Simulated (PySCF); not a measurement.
Species: C₆H₉N.
Atom-mapped SMILES: `[N:1]#[C:2][CH:3]1[CH2:4][CH2:5][CH2:6][CH2:7]1`

Cartesian coordinates in Å at the GFN2-xTB level; atoms count from 1:
```
atom  x, y, z in Å
N1     2.7468    0.6256   -1.5667
C2     1.9982    0.4696   -0.7162
C3     1.0339    0.2669    0.3351
C4    -0.1565    1.2404    0.1741
C5    -1.2690    0.3860   -0.4277
C6    -1.0808   -0.9592    0.2664
C7     0.4355   -1.1594    0.2500
H8     1.5440    0.4303    1.2892
H9     0.1002    2.0960   -0.4503
H10   -0.4589    1.6101    1.1547
H11   -2.2560    0.8143   -0.2600
H12   -1.1156    0.2741   -1.5024
H13   -1.4422   -0.8971    1.2946
H14   -1.6068   -1.7700   -0.2346
H15    0.7397   -1.6300   -0.6871
H16    0.7800   -1.7887    1.0694
```

Probes without a nucleus sit at each ring's centroid and 1 Å off its mean plane on both sides; NICS is minus the shielding there, NICSzz its component along the normal. Level: GIAO PBE0/pcSseg-1 (PySCF, non-relativistic, gas phase) on the GFN2-xTB geometry, one conformer.

Ring bond lengths (Å), with Mayer bond orders in brackets: C3–C4 1.546 (1.00), C4–C5 1.526 (1.02), C5–C6 1.525 (1.03), C6–C7 1.530 (1.04), C7–C3 1.549 (0.97).

What do the NICS probes read (ppm)?

```json
{"ring": "C3–C4–C5–C6–C7", "type": "5-membered carbocycle; formal bonds all single", "NICS(0)": "-5.9", "NICS(1), two faces": "-4.5 / -4.0", "NICS(1)zz, two faces": "-5.5 / -3.6", "rms pucker (Å)": "0.18", "centre to ring atoms, mean (Å)": "1.28"}
```

What can be read from them?

- C3–C4–C5–C6–C7: mean NICS(1)zz -4.6 ppm, shielded. C3, C4, C5, C6, C7 have four or more neighbours, so the value isn't read as a sign of a π ring current.

At the first NICS(1) probe listed for ring C3–C4–C5–C6–C7, 1 Å off the ring, how large is the induced field along the normal in 1 T applied along it?

NICSzz × B0 = -5.5 ppm × 1 T = -6 μT, against the applied field.

Give the inner angles of the rings and the Hirshfeld charges of the ring atoms.

- C3–C4–C5–C6–C7: C3 106.1° (0.000 e), C4 104.5° (-0.059 e), C5 103.0° (-0.067 e), C6 103.5° (-0.067 e), C7 105.2° (-0.059 e); sum 522.1° against 540° for a flat convex ring.

How shielded are the nuclei of the rings and their hydrogens (means over atoms taken as equivalent)?

```tsv
atoms	environment	σ isotropic (ppm)	principal values of the symmetric part, first atom (ppm)
C3	sp3 carbon next to a nitrile	161.5	137.5, 172.7, 174.4
C4 (×2)	ring CH2 carbon	150.8	120.7, 161.4, 168.4
C5 (×2)	ring CH2 carbon	155.9	132.1, 165.6, 171.6
H8	methine hydrogen	29.06	25.3, 26.2, 35.7
H9 (×2)	methylene hydrogen	29.68	25.0, 27.8, 35.8
H10 (×2)	methylene hydrogen	29.68	24.8, 28.0, 36.9
H11 (×2)	methylene hydrogen	30.12	25.1, 27.0, 37.6
H12 (×2)	methylene hydrogen	29.88	26.0, 27.7, 36.3
```

Time: 19 s. Hardware: an Arm Neoverse V2 with one thread (shared host). This is the whole shielding run at PBE0/pcSseg-1, SCF included.
